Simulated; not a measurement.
Results of a calculation; reference values are marked as such.
Problem. The mean radii <r> (bohr) of the occupied orbitals of an atom or ion are listed with their occupations. Code: a radial shooting solver on a logarithmic mesh with Libxc functionals. Model: scalar-relativistic Kohn-Sham, r2SCAN, spin-polarised, spherical densities, finite nucleus; meta-GGA in the generalised Kohn-Sham scheme; Fermi nuclear charge, rms radius of each element as measured or else 0.836 A^(1/3) + 0.57 fm.

orbital  occ.      <r>
1s down     1  0.01016
1s up       1  0.01016
2s up       1  0.04261
2s down     1  0.04261
2p up       3  0.04255
2p down     3  0.04255
3s up       1   0.1110
3s down     1   0.1110
3p up       3   0.1201
3p down     3   0.1201
3d up       5   0.1108
3d down     5   0.1108
4s up       1   0.2370
4s down     1   0.2370
4p up       3   0.2643
4p down     3   0.2643
4d up       5   0.2731
4d down     5   0.2731
4f up       7   0.2601
4f down     7   0.2601
5s up       1   0.4714
5s down     1   0.4715
5p up       3   0.5424
5p down     3   0.5427
5d up       5   0.6137
5d down     5   0.6136
6s up       1   0.9780
6s down     1   0.9680
5f up       7   0.7505
5f down     7   0.7444
6p up       3    1.210
6p down     3    1.191
6d up       5    1.587

Name the element and its charge. Open shells, if any, are filled with parallel spins first.

Solution. Z = 110, darmstadtium, charge +5: Ds5+ in [Rn] 5f14 6d5. The 1s radius gives Z: for a bare nucleus <r> = (2 gamma + 1)/(2Z) with gamma = sqrt(1 - (Z/c)^2), 0.009967 bohr for Z = 110, and screening makes it slightly larger (0.01016 here). The occupations add up to 105, and the charge is Z minus that.

The run behind this needed 0.23 s (wall time) on one thread (processor not recorded).
